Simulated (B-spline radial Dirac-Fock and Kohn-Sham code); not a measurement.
# Fm⁷⁵⁺: L3-M23M23 lines in intermediate coupling

System: Fm⁷⁵⁺ in the configuration 1s2 2s2 2p6 3s2 3p6 3d7.

Input of the calculation (task.json; shells as n, l, electrons):

```json
{"items": [{
  "Z": 100,
  "q": 75,
  "cfg": [[1, 0, 2], [2, 0, 2], [2, 1, 6], [3, 0, 2], [3, 1, 6], [3, 2, 7]],
  "A": 257,
  "rrms": 5.8852,
  "do": ["binding", "quiet", "double"]
}]}
```

Run with: `python xray_run.py task.json out`

Method: Dirac-Fock ΔSCF + Breit + QED. Computed with a radial finite-basis atomic code. The two-hole levels come from diagonalising the Coulomb interaction among the jj configurations; intensities are independent-particle Coulomb rates. Kinetic energies are from the vacuum level. Correlation energy is missing from these numbers. Open outer shells are spectators and are not coupled to the holes.

| kinetic energy (eV) | J | leading jj holes (weight) | leading LS term (weight) |
| --- | --- | --- | --- |
| 2235.9 | 0 | M2M2 (1.00) | ³P0 (0.66) |
| 3741.6 | 2 | M2M3 (1.00) | ¹D2 (0.67) |
| 3755.6 | 1 | M2M3 (1.00) | ³P1 (1.00) |
| 5216.6 | 0 | M3M3 (1.00) | ¹S0 (0.66) |
| 5245.2 | 2 | M3M3 (1.00) | ³P2 (0.67) |

The intensity is shared as follows: 5245.2 eV 39.5 %, 3741.6 eV 33.5 %, 3755.6 eV 14.7 %, 5216.6 eV 12.3 %, 2235.9 eV 0.0 %.

The strongest line, by its leading LS label ³P2, lies at 5245.2 eV. The mean weight of the leading component is 1.00 in jj and 0.73 in LS coupling, so jj labels describe these levels better.
